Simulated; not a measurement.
Input (wB97X/def2-TZVPD):

Input:
```yaml
crystal:
  periodic: [false, false, false]
  atoms:
    - {symbol: Ga, position_ang: [-0.07291982, 0.12343991, 0.28867848]}
    - {symbol: F, position_ang: [-1.37584435, -1.01626928, -0.32617332]}
    - {symbol: F, position_ang: [0.13343100, 1.42660418, -0.98951333]}
    - {symbol: F, position_ang: [1.49358161, -0.83551680, 0.32134966]}
basis:
  gaussian:
    orbitals: def2-TZVPD
hamiltonian:
  xc: {name: wB97X}
total_charge: -1
magnetization: {spin_polarized: true, initial_magnetization: 1}
```

Output:

```
WARN dft: RAYON_NUM_THREADS=1 ignored (pool sized by the plan → 1); use --threads N
Functional definition: wB97X
integrals: 0.13 GiB planned
1001 factors; their error is unknown
integrals: 0.16 GiB planned
253 factors; integrals over basis functions are off by at most 2.4e-5 eV
mean field: 1.44 GiB planned
mean field evaluation 1: about -60535.5600 eV, gradient 1.7e1 eV
mean field evaluation 2: about -60535.8821 eV, gradient 2.1e1 eV
mean field evaluation 4: about -60536.7237 eV, gradient 8.5e-1 eV
mean field evaluation 8: about -60536.7345 eV, gradient 4.1e-2 eV
mean field evaluation 16: about -60536.8491 eV, gradient 5.9e-5 eV
mean field -60536.84909166 eV, -2224.6881707685 hartree, gradient 5.9e-5 eV, S^2 0.752123; 0 other end points of the search recorded, 0 dependent functions left out
reference -60536.84906619 eV, -2224.6881698324 hartree; 30, 29 occupied and 144, 145 virtual orbitals, 1001 factors
Total energy: -60536.84906619 eV, -2224.6881698324 hartree
```
